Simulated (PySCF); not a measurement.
C₄H₅NSi, SMILES N#CC1=CC[SiH2]1.

Geometry optimised at ωB97X-D3(BJ)/def2-SVP. The structure was generated by enumeration, and PubChem lists no compound with its InChIKey, so it may never have been made.

Two levels are set side by side: PBE/def2-TZVP (PySCF) and HF/def2-TZVP (PySCF). Same geometry, gas phase. Differences are taken from unrounded values.

| quantity | HF | PBE | PBE minus HF |
|---|---|---|---|
| orbital gap (eV) | 12.66 | 4.42 | -8.24 |
| highest occupied level (eV) | -10.43 | -7.02 | 3.41 |
| lowest empty level (eV) | 2.23 | -2.60 | -4.83 |
| dipole moment (D) | 5.12 | 4.67 | -0.45 |
| mean polarisability (bohr³) | 71.1 | 77.6 | 6.5 |

PBE's occupied levels lie high since its potential decays too fast outside the molecule; exact exchange lowers them and widens the gap. PBE's more diffuse valence density responds more strongly to a field. Differences between two approximate levels are no errors against the true value.

Rough cost on one machine, each run with all the roots and properties that it gave: HF against PBE about 1/3.
